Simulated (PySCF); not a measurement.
A PySCF script (with the pyscf-properties extension) for the NMR shieldings of C6H10BNO, on a GFN2-xTB geometry:

```python
import basis_set_exchange as bse
import numpy as np
from pyscf import gto, dft
from pyscf.prop import nmr

atoms = """
C     3.158731    1.108641   -1.143759
C     2.208684    0.195631   -0.547085
C     1.418254   -0.566485   -0.047376
B     0.445123   -1.536266    0.605266
N    -2.824741    0.941485    1.644594
C    -2.109790    1.333738    0.842718
C    -1.219715    1.831967   -0.164651
O    -0.843500   -1.414988    0.293233
C    -1.871330   -2.206362    0.825727
H     3.465512    0.733298   -2.119988
H     2.709601    2.093837   -1.272335
H     4.040375    1.199910   -0.509491
H     0.846981   -2.359581    1.356405
H    -0.728972    2.734967    0.196702
H    -1.784584    2.059764   -1.067786
H    -0.469955    1.070340   -0.382057
H    -2.410624   -2.678394    0.000500
H    -2.556613   -1.554397    1.373357
H    -1.483240   -2.977854    1.496829
"""
names = dict.fromkeys(["C", "B", "N", "O", "H"], "pcSseg-1")
basis = {el: gto.basis.parse(bse.get_basis(n, elements=[el], fmt="nwchem")) for el, n in names.items()}
mol = gto.M(atom=atoms, basis=basis, charge=0, verbose=0)
mf = dft.RKS(mol, xc="PBE0")
mf.grids.level = 2
mf.grids.alignment = dft.numint.BLKSIZE   # the property module wants whole blocks of grid points
mf.conv_tol = 1e-9
mf.kernel()

calc = nmr.RKS(mf)   # GIAO
C = mf.mo_coeff
Co = C[:, mf.mo_occ > 0]
resp = mf.gen_response(singlet=True, hermi=2)
def vind(x):   # induced exchange potential for any number of trial vectors
    d = np.einsum("pi,xij,qj->xpq", C, 2 * x.reshape(-1, C.shape[1], Co.shape[1]), Co, optimize=True)
    return np.einsum("xpq,pi,qj->xij", resp(d - d.transpose(0, 2, 1)), C, Co, optimize=True).ravel()
mo1, _ = nmr.rhf.solve_mo1(calc, with_cphf=vind)
sigma = calc.kernel(mo1)
for i, s in enumerate(sigma):   # ppm
    print("%2d %-2s %9.2f" % (i, mol.atom_pure_symbol(i), np.trace(s) / 3))
```

Q: What does it print?

A: 
```
 0 C     180.86
 1 C      72.90
 2 C      92.28
 3 B      67.04
 4 N     -24.11
 5 C      62.66
 6 C     184.95
 7 O     136.61
 8 C     124.00
 9 H      29.59
10 H      29.78
11 H      29.51
12 H      26.84
13 H      30.00
14 H      29.91
15 H      28.05
16 H      27.59
17 H      26.53
18 H      27.67
```

These numbers come from an equivalent density-fitted implementation of the same equations, which agrees with the script to about 0.01 ppm for H and up to a few tenths of a ppm for heavy atoms, so last digits may differ.

Size and cost of the density-fitted run: 203 basis functions, 65 s wall time on 1 thread of an Arm Neoverse N1, shared host; peak memory 0.83 GiB.
